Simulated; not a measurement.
Nudged elastic band run: CH2BFO

input.yaml

```yaml
crystal:
  periodic: [false, false, false]
  atoms:
    - { symbol: O, position_ang: [-0.745597, 1.11823, -1.094977] }
    - { symbol: B, position_ang: [-0.249376, 0.269503, -0.222582] }
    - { symbol: C, position_ang: [0.270374, -0.563913, 0.781796] }
    - { symbol: F, position_ang: [0.035745, -1.900216, 0.863653] }
    - { symbol: H, position_ang: [-0.232461, 1.258831, -1.899329] }
    - { symbol: H, position_ang: [0.921305, -0.182436, 1.571428] }
magnetization:
  spin_polarized: true
basis:
  gaussian: { orbitals: def2-SVPD }
hamiltonian:
  xc: pbe0
  dispersion: d4
neb:
  order_check: false
  images: 7
  f_tol: 0.05
  max_iterations: 60
  final_atoms:
    - { symbol: O, position_ang: [0.84324152, 0.09820973, -0.68873697] }
    - { symbol: B, position_ang: [-0.40534964, 0.57056504, -0.58915605] }
    - { symbol: C, position_ang: [0.15552354, -0.2903145, 0.5240574] }
    - { symbol: F, position_ang: [-0.11168504, -1.61730635, 0.56738053] }
    - { symbol: H, position_ang: [-1.15292613, 1.21784537, -1.25011844] }
    - { symbol: H, position_ang: [0.67118575, 0.02099972, 1.43656253] }
  initial_path:
    images:
      - { positions_ang: [[-0.745597, 1.11823, -1.094977], [-0.249376, 0.269503, -0.222582], [0.270374, -0.563913, 0.781796], [0.035745, -1.900216, 0.863653], [-0.232461, 1.258831, -1.899329], [0.921305, -0.182436, 1.571428]] }
      - { positions_ang: [[-0.7595034, 1.20841656, -1.04805808], [-0.26394754, 0.33150536, -0.21599529], [0.2677929, -0.53142716, 0.75010878], [0.06489091, -1.87535106, 0.77695739], [-0.20047673, 1.05218096, -1.83184664], [0.89123386, -0.18532567, 1.56882284]] }
      - { positions_ang: [[-0.7734098, 1.29860312, -1.00113917], [-0.27851908, 0.39350772, -0.20940858], [0.26521181, -0.49894131, 0.71842156], [0.09403682, -1.85048612, 0.69026177], [-0.16849246, 0.84553093, -1.76436428], [0.86116272, -0.18821533, 1.56621768]] }
      - { positions_ang: [[-0.7873162, 1.38878968, -0.95422025], [-0.29309062, 0.45551008, -0.20282186], [0.26263071, -0.46645547, 0.68673435], [0.12318273, -1.82562118, 0.60356616], [-0.13650819, 0.63888089, -1.69688192], [0.83109158, -0.191105, 1.56361253]] }
      - { positions_ang: [[-0.8012226, 1.47897624, -0.90730134], [-0.30766216, 0.51751244, -0.19623515], [0.26004961, -0.43396962, 0.65504713], [0.15232865, -1.80075625, 0.51687055], [-0.10452392, 0.43223086, -1.62939955], [0.80102044, -0.19399466, 1.56100737]] }
      - { positions_ang: [[-0.39010657, 1.13378461, -0.85266024], [-0.33208403, 0.53077559, -0.29446538], [0.23391809, -0.39805584, 0.6222997], [0.08632523, -1.75489377, 0.52949804], [-0.36662447, 0.62863448, -1.53457928], [0.76856176, -0.14024607, 1.52989616]] }
      - { positions_ang: [[0.02100946, 0.78859299, -0.79801915], [-0.3565059, 0.54403874, -0.3926956], [0.20778657, -0.36214206, 0.58955226], [0.0203218, -1.7090313, 0.54212554], [-0.62872503, 0.82503811, -1.439759], [0.73610309, -0.08649747, 1.49878495]] }
      - { positions_ang: [[0.43212549, 0.44340136, -0.74337806], [-0.38092777, 0.55730189, -0.49092583], [0.18165505, -0.32622828, 0.55680483], [-0.04568162, -1.66316882, 0.55475304], [-0.89082558, 1.02144174, -1.34493872], [0.70364442, -0.03274888, 1.46767374]] }
      - { positions_ang: [[0.84324152, 0.09820973, -0.68873697], [-0.40534964, 0.57056504, -0.58915605], [0.15552354, -0.2903145, 0.5240574], [-0.11168504, -1.61730635, 0.56738053], [-1.15292613, 1.21784537, -1.25011844], [0.67118575, 0.02099972, 1.43656253]] }
```

Launched with:

```bash
$ dft run input.yaml --threads 2 --pin off --max-ram 3072MiB --backend cpu --events-out ev --progress --plain --runs-dir out
```

Output, in part (warnings, iteration lines):

```
NEB end point (image 0): max|allowed force component| = 1.436e-2 eV/Å (the criterion of neb.relax_end_points is 1.000e-2)
NEB end point (image 8): max|allowed force component| = 9.143e-3 eV/Å (the criterion of neb.relax_end_points is 1.000e-2)
NEB iter   1: max|band force component| = 3.384e2 eV/Å  barrier→ = 88.6135 eV  barrier← = 89.0555 eV  Δτ_max = 0.1682 Å  (522 SCF iters)
NEB iter   2: max|band force component| = 2.135e2 eV/Å  barrier→ = 54.8797 eV  barrier← = 55.3217 eV  Δτ_max = 0.2000 Å  (310 SCF iters)
NEB iter   3: max|band force component| = 1.080e2 eV/Å  barrier→ = 24.3401 eV  barrier← = 24.7820 eV  Δτ_max = 0.1878 Å  (300 SCF iters)
NEB iter   4: max|band force component| = 5.551e1 eV/Å  barrier→ = 12.4600 eV  barrier← = 12.9019 eV  Δτ_max = 0.1949 Å  (328 SCF iters)
NEB iter   5: max|band force component| = 2.429e1 eV/Å  barrier→ = 6.5628 eV  barrier← = 7.0047 eV  Δτ_max = 0.2000 Å  (289 SCF iters)
NEB iter   6: max|band force component| = 9.590e0 eV/Å  barrier→ = 4.1396 eV  barrier← = 4.5816 eV  Δτ_max = 0.2000 Å  (307 SCF iters)
NEB iter   7: max|band force component| = 5.263e0 eV/Å  barrier→ = 3.1360 eV  barrier← = 3.5779 eV  Δτ_max = 0.1935 Å  (309 SCF iters)
NEB iter   8: max|band force component| = 2.030e0 eV/Å  barrier→ = 2.7101 eV  barrier← = 3.1520 eV  Δτ_max = 0.2000 Å  (294 SCF iters)
NEB iter   9: max|band force component| = 4.234e0 eV/Å  barrier→ = 2.5302 eV  barrier← = 2.9722 eV  Δτ_max = 0.2000 Å  (349 SCF iters)
NEB iter  10: max|band force component| = 3.719e0 eV/Å  barrier→ = 2.8021 eV  barrier← = 3.2440 eV  Δτ_max = 0.1004 Å  (285 SCF iters)
NEB iter  11: max|band force component| = 3.312e0 eV/Å  barrier→ = 2.6430 eV  barrier← = 3.0849 eV  Δτ_max = 0.1054 Å  (277 SCF iters)
NEB iter  12: max|band force component| = 1.188e0 eV/Å  barrier→ = 2.4418 eV  barrier← = 2.8837 eV  Δτ_max = 0.1055 Å  (279 SCF iters)
NEB iter  13: max|band force component| = 2.983e0 eV/Å  barrier→ = 2.3662 eV  barrier← = 2.8081 eV  Δτ_max = 0.0506 Å  (275 SCF iters)
NEB iter  14: max|band force component| = 8.218e-1 eV/Å  barrier→ = 2.2978 eV  barrier← = 2.7397 eV  Δτ_max = 0.1005 Å  (258 SCF iters)
NEB iter  15: max|band force component| = 2.544e0 eV/Å  barrier→ = 2.2683 eV  barrier← = 2.7103 eV  Δτ_max = 0.1004 Å  (342 SCF iters)
NEB iter  16: max|band force component| = 2.136e0 eV/Å  barrier→ = 2.6526 eV  barrier← = 3.0945 eV  Δτ_max = 0.1010 Å  (274 SCF iters)
NEB iter  17: max|band force component| = 2.300e0 eV/Å  barrier→ = 2.6843 eV  barrier← = 3.1262 eV  Δτ_max = 0.0501 Å  (260 SCF iters)
NEB iter  18: max|band force component| = 6.146e-1 eV/Å  barrier→ = 2.5959 eV  barrier← = 3.0378 eV  Δτ_max = 0.1005 Å  (261 SCF iters)
NEB iter  19: max|band force component| = 7.810e-1 eV/Å  barrier→ = 2.4974 eV  barrier← = 2.9394 eV  Δτ_max = 0.0502 Å  (258 SCF iters)
NEB iter  20: max|band force component| = 3.247e0 eV/Å  barrier→ = 2.4881 eV  barrier← = 2.9301 eV  Δτ_max = 0.0252 Å  (257 SCF iters)
NEB iter  21: max|band force component| = 7.496e-1 eV/Å  barrier→ = 2.3979 eV  barrier← = 2.8398 eV  Δτ_max = 0.0502 Å  (265 SCF iters)
NEB iter  22: max|band force component| = 7.785e-1 eV/Å  barrier→ = 2.3344 eV  barrier← = 2.7763 eV  Δτ_max = 0.0513 Å  (261 SCF iters)
NEB iter  23: max|band force component| = 7.415e-1 eV/Å  barrier→ = 2.3068 eV  barrier← = 2.7487 eV  Δτ_max = 0.0503 Å  (258 SCF iters)
NEB iter  24: max|band force component| = 6.934e-1 eV/Å  barrier→ = 2.2811 eV  barrier← = 2.7231 eV  Δτ_max = 0.0525 Å  (256 SCF iters)
NEB iter  25: max|band force component| = 6.623e-1 eV/Å  barrier→ = 2.2573 eV  barrier← = 2.6993 eV  Δτ_max = 0.0503 Å  (268 SCF iters)
NEB iter  26: max|band force component| = 6.121e-1 eV/Å  barrier→ = 2.2389 eV  barrier← = 2.6808 eV  Δτ_max = 0.0503 Å  (374 SCF iters)
NEB iter  27: max|band force component| = 1.206e0 eV/Å  barrier→ = 2.2814 eV  barrier← = 2.7233 eV  Δτ_max = 0.0251 Å  (286 SCF iters)
NEB iter  28: max|band force component| = 1.411e0 eV/Å  barrier→ = 2.3599 eV  barrier← = 2.8018 eV  Δτ_max = 0.0125 Å  (272 SCF iters)
NEB iter  29: max|band force component| = 7.312e-1 eV/Å  barrier→ = 2.3464 eV  barrier← = 2.7884 eV  Δτ_max = 0.0251 Å  (272 SCF iters)
NEB iter  30: max|band force component| = 1.800e0 eV/Å  barrier→ = 2.4105 eV  barrier← = 2.8524 eV  CI = image 3  Δτ_max = 0.0507 Å  (275 SCF iters)
NEB iter  31: max|band force component| = 1.012e0 eV/Å  barrier→ = 2.4664 eV  barrier← = 2.9084 eV  CI = image 3  Δτ_max = 0.1006 Å  (285 SCF iters)
NEB iter  32: max|band force component| = 6.502e-1 eV/Å  barrier→ = 2.4763 eV  barrier← = 2.9183 eV  CI = image 3  Δτ_max = 0.1009 Å  (353 SCF iters)
NEB iter  33: max|band force component| = 1.125e0 eV/Å  barrier→ = 2.4630 eV  barrier← = 2.9050 eV  CI = image 3  Δτ_max = 0.0505 Å  (279 SCF iters)
NEB iter  34: max|band force component| = 1.198e0 eV/Å  barrier→ = 2.4508 eV  barrier← = 2.8927 eV  CI = image 3  Δτ_max = 0.0251 Å  (273 SCF iters)
NEB iter  35: max|band force component| = 1.102e0 eV/Å  barrier→ = 2.4434 eV  barrier← = 2.8853 eV  CI = image 3  Δτ_max = 0.0500 Å  (273 SCF iters)
NEB iter  36: max|band force component| = 1.071e0 eV/Å  barrier→ = 2.4274 eV  barrier← = 2.8693 eV  CI = image 3  Δτ_max = 0.0501 Å  (263 SCF iters)
NEB iter  37: max|band force component| = 1.306e0 eV/Å  barrier→ = 2.4099 eV  barrier← = 2.8518 eV  CI = image 3  Δτ_max = 0.0498 Å  (253 SCF iters)
NEB iter  38: max|band force component| = 1.601e0 eV/Å  barrier→ = 2.3895 eV  barrier← = 2.8314 eV  CI = image 3  Δτ_max = 0.0963 Å  (255 SCF iters)
NEB iter  39: max|band force component| = 2.359e0 eV/Å  barrier→ = 2.3662 eV  barrier← = 2.8081 eV  CI = image 3  Δτ_max = 0.1957 Å  (262 SCF iters)
NEB iter  40: max|band force component| = 2.201e0 eV/Å  barrier→ = 2.3591 eV  barrier← = 2.8011 eV  CI = image 3  Δτ_max = 0.2000 Å  (271 SCF iters)
NEB iter  41: max|band force component| = 7.774e0 eV/Å  barrier→ = 2.3581 eV  barrier← = 2.8000 eV  CI = image 3  Δτ_max = 0.1010 Å  (312 SCF iters)
NEB iter  42: max|band force component| = 2.078e0 eV/Å  barrier→ = 2.3620 eV  barrier← = 2.8039 eV  CI = image 3  Δτ_max = 0.1120 Å  (334 SCF iters)
NEB iter  43: max|band force component| = 8.564e-1 eV/Å  barrier→ = 2.3586 eV  barrier← = 2.8005 eV  CI = image 3  Δτ_max = 0.1363 Å  (285 SCF iters)
NEB iter  44: max|band force component| = 7.253e-1 eV/Å  barrier→ = 2.3578 eV  barrier← = 2.7997 eV  CI = image 3  Δτ_max = 0.1847 Å  (292 SCF iters)
NEB iter  45: max|band force component| = 1.611e0 eV/Å  barrier→ = 2.3576 eV  barrier← = 2.7995 eV  CI = image 3  Δτ_max = 0.1016 Å  (301 SCF iters)
NEB iter  46: max|band force component| = 9.294e-1 eV/Å  barrier→ = 2.3575 eV  barrier← = 2.7995 eV  CI = image 3  Δτ_max = 0.0995 Å  (277 SCF iters)
NEB iter  47: max|band force component| = 8.370e-1 eV/Å  barrier→ = 2.3575 eV  barrier← = 2.7994 eV  CI = image 3  Δτ_max = 0.0981 Å  (257 SCF iters)
NEB iter  48: max|band force component| = 8.406e-1 eV/Å  barrier→ = 2.3575 eV  barrier← = 2.7994 eV  CI = image 3  Δτ_max = 0.0506 Å  (253 SCF iters)
NEB iter  49: max|band force component| = 5.072e-1 eV/Å  barrier→ = 2.3574 eV  barrier← = 2.7994 eV  CI = image 3  Δτ_max = 0.0502 Å  (242 SCF iters)
NEB iter  50: max|band force component| = 5.514e-1 eV/Å  barrier→ = 2.3574 eV  barrier← = 2.7994 eV  CI = image 3  Δτ_max = 0.0497 Å  (238 SCF iters)
NEB iter  51: max|band force component| = 5.358e-1 eV/Å  barrier→ = 2.3575 eV  barrier← = 2.7994 eV  CI = image 3  Δτ_max = 0.0500 Å  (245 SCF iters)
NEB iter  52: max|band force component| = 6.055e-1 eV/Å  barrier→ = 2.3574 eV  barrier← = 2.7994 eV  CI = image 3  Δτ_max = 0.0416 Å  (238 SCF iters)
NEB iter  53: max|band force component| = 5.330e-1 eV/Å  barrier→ = 2.3574 eV  barrier← = 2.7994 eV  CI = image 3  Δτ_max = 0.0994 Å  (226 SCF iters)
NEB iter  54: max|band force component| = 1.100e0 eV/Å  barrier→ = 2.3574 eV  barrier← = 2.7994 eV  CI = image 3  Δτ_max = 0.0480 Å  (233 SCF iters)
NEB iter  55: max|band force component| = 3.509e-1 eV/Å  barrier→ = 2.3574 eV  barrier← = 2.7994 eV  CI = image 3  Δτ_max = 0.0968 Å  (231 SCF iters)
NEB iter  56: max|band force component| = 1.568e0 eV/Å  barrier→ = 2.3574 eV  barrier← = 2.7994 eV  CI = image 3  Δτ_max = 0.0486 Å  (238 SCF iters)
NEB iter  57: max|band force component| = 1.229e0 eV/Å  barrier→ = 2.3574 eV  barrier← = 2.7994 eV  CI = image 3  Δτ_max = 0.0482 Å  (245 SCF iters)
NEB iter  58: max|band force component| = 2.857e-1 eV/Å  barrier→ = 2.3574 eV  barrier← = 2.7994 eV  CI = image 3  Δτ_max = 0.0998 Å  (241 SCF iters)
NEB iter  59: max|band force component| = 5.340e-1 eV/Å  barrier→ = 2.3574 eV  barrier← = 2.7994 eV  CI = image 3  Δτ_max = 0.0484 Å  (257 SCF iters)
NEB iter  60: max|band force component| = 5.286e-1 eV/Å  barrier→ = 2.3574 eV  barrier← = 2.7994 eV  CI = image 3  Δτ_max = 0.0482 Å  (244 SCF iters)
Error: NEB band did not converge after 60 iterations: max|band force component| = 5.29e-1 eV/Å (threshold 5.0e-2); raise `neb.max_iterations` in a new run, which can start from the last band evaluated (`neb.initial_path`, with `crystal.atoms` and `neb.final_atoms` set to its first and last images), …
```

The run ended unconverged. The band didn't meet its force threshold, so its energies are provisional: the largest band force was still 0.53 eV/Å, and over the last iterations the top stayed at 2.36 eV. Inner images lie below an end point, which means an intermediate or an end that isn't the lowest structure nearby.

Final band (atoms are numbered from 1 in the order of the input):

| image | path coordinate (Å) | energy (eV) | O1–H5 (Å) | O1–C3 (Å) | B2–H5 (Å) |
| --- | --- | --- | --- | --- | --- |
| 0 | 0.00 | 0.00 | 0.96 | 2.72 | 1.95 |
| 1 | 0.76 | 0.40 | 0.96 | 2.72 | 2.02 |
| 2 | 1.53 | 0.10 | 0.96 | 2.71 | 1.89 |
| 3 | 2.29 | 2.36 | 1.68 | 2.71 | 2.55 |
| 4 | 3.64 | 2.18 | 3.19 | 2.72 | 3.31 |
| 5 | 4.99 | 2.02 | 2.78 | 2.72 | 2.23 |
| 6 | 6.33 | -0.51 | 2.29 | 2.66 | 1.46 |
| 7 | 7.75 | 1.56 | 2.02 | 2.61 | 1.26 |
| 8 | 9.19 | -0.44 | 2.36 | 1.45 | 1.19 |

The run took 9.6 min on 2 threads of Intel(R) Xeon(R) 6975P-C (Granite Rapids), with other jobs on the host, peak memory 0.3 GiB.
